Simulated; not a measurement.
Reaction (substitution at a C–C bond): `CC[NH][GeH3]` + `[SiH3]OBS` → `CSBO[SiH3]` + `C[NH][GeH3]`

Computed with an electronic-structure code on PBE0-D4/def2-TZVP structures; ΔE is electronic, products minus reactants. CBS: MP2 limit from def2 TZ/QZ plus the TZ coupled-cluster correction, frozen cores. Functionals use def2-TZVPP. B3LYP here is the variant with VWN-RPA as its local correlation; programs differ in this. HSE06 is defined as in plane-wave codes. For Ge outer-core shells are correlated without core-valence functions, which leaves a few kJ/mol of doubt a bond. Scalar relativity is left out up to krypton. Each species was taken in one conformer, which may not be the lowest.

`CC[NH][GeH3]`:

Z-matrix (Å, degrees):
```
C
C 1 1.516
H 1 1.094 2 110.8
H 1 1.093 2 111.0 3 -119.6
H 1 1.092 2 110.5 3 119.6
N 2 1.453 1 111.2 3 -62.0
H 2 1.096 1 109.2 3 179.0
H 2 1.102 1 109.2 3 63.4
Ge 6 1.839 2 118.3 1 -170.1
H 6 1.012 2 111.2 1 56.9
H 9 1.537 6 107.0 2 63.5
H 9 1.549 6 113.3 2 -56.0
H 9 1.536 6 107.2 2 -176.9
```

`[SiH3]OBS`:

Cartesian coordinates in Å:
```
Si 1.072 -0.191 -0.865
O -0.395 -0.702 -0.319
B -1.362 -0.397 0.569
S -1.341 1.003 1.713
H 0.926 0.188 -2.290
H 1.559 0.980 -0.088
H 2.027 -1.313 -0.721
H -2.335 -1.090 0.636
H -0.151 1.523 1.365
```

`CSBO[SiH3]`:

Z-matrix (Å, degrees):
```
C
S 1 1.808
H 1 1.089 2 109.2
H 1 1.089 2 109.8 3 120.2
H 1 1.089 2 109.3 3 -119.5
B 2 1.799 1 102.8 3 -121.6
O 6 1.352 2 121.0 1 -179.9
H 6 1.199 2 119.3 1 0.1
Si 7 1.654 6 135.1 2 -0.2
H 9 1.481 7 106.7 6 178.0
H 9 1.484 7 109.9 6 -62.5
H 9 1.484 7 110.0 6 58.5
```

`C[NH][GeH3]`:

Cartesian coordinates in Å:
```
C -0.861 0.841 -0.720
N -0.363 -0.493 -0.450
Ge 0.851 -0.702 0.915
H -1.683 0.799 -1.441
H -0.109 1.544 -1.109
H -1.267 1.273 0.199
H -0.081 -0.964 -1.298
H 1.258 -2.183 0.938
H 0.140 -0.294 2.215
H 2.115 0.180 0.751
```

```
             level  ΔE (kcal/mol)  difference from CCSD(T)/CBS
         revPBE-D4            2.7                         -1.3
            B97M-V            3.9                         -0.1
          HSE06-D4            3.4                         -0.6
      CAM-B3LYP-D4            4.3                          0.3
            revPBE            2.4                         -1.6
              PBE0            3.5                         -0.5
             B3LYP            3.6                         -0.4
           r2SCANh            3.5                         -0.5
             BHLYP            4.3                          0.3
           LC-ωPBE            3.8                         -0.2
       HF/def2-SVP            6.4                          2.4
  CCSD(T)/def2-SVP            6.7                          2.7
SCS-MP2/def2-TZVPP            4.1                          0.1
CCSD(T)/def2-TZVPP            4.5                          0.5
     HF/def2-QZVPP            4.7                          0.7
    MP2/def2-QZVPP            3.8                         -0.2
       CCSD(T)/CBS            4.0                            0
```

Largest T1 diagnostic among the species: 0.013.

Leaving LDA and LC-ωPBE aside and taking each functional with its dispersion term where it has one, the values spread over 1.5 kcal/mol, from revPBE-D4 to CAM-B3LYP-D4. LDA lies +1.6 kcal/mol from PBE without D4. From BLYP to BHLYP (50 % exact exchange), in def2-TZVPP and without D4, ΔE moves by +1.2 kcal/mol. At CCSD(T), def2-SVP lies +2.7 kcal/mol from the extrapolated value and def2-TZVPP +0.5 kcal/mol.

CCSD(T)/CBS has its own doubt, a few kJ/mol and more with outer-core shells, so smaller differences from it don't rank the levels.

Wall-clock times of runs on species here (9 to 13 atoms): revPBE-D4/def2-TZVPP single point (4 runs), 2.3 to 4.8 s each on 2 to 4 threads; PBE-D4/def2-TZVPP single point (4 runs), 2.8 to 5.5 s each on 2 to 4 threads; CCSD(T)/def2-SVP single point (4 runs), 3.2 to 7.5 s each on 2 to 4 threads, plus one NVIDIA H100 GPU for one of the runs; B3LYP-D4/def2-TZVPP single point (4 runs), 5.5 to 8 s each on 2 to 4 threads; PBE0-D4/def2-TZVP relaxation (4 runs), 21 to 35 s each on 2 to 4 threads, plus one NVIDIA H100 GPU for one of the runs; PBE0-D4/def2-TZVP vibrational analysis (4 runs), 75 s to 2.8 min each on 2 to 4 threads, plus one NVIDIA H100 GPU for one of the runs. They ran on AMD EPYC 7R13 or Arm Neoverse V1 (where recorded). Some hosts and some GPUs were shared with other jobs. The program was a development build.
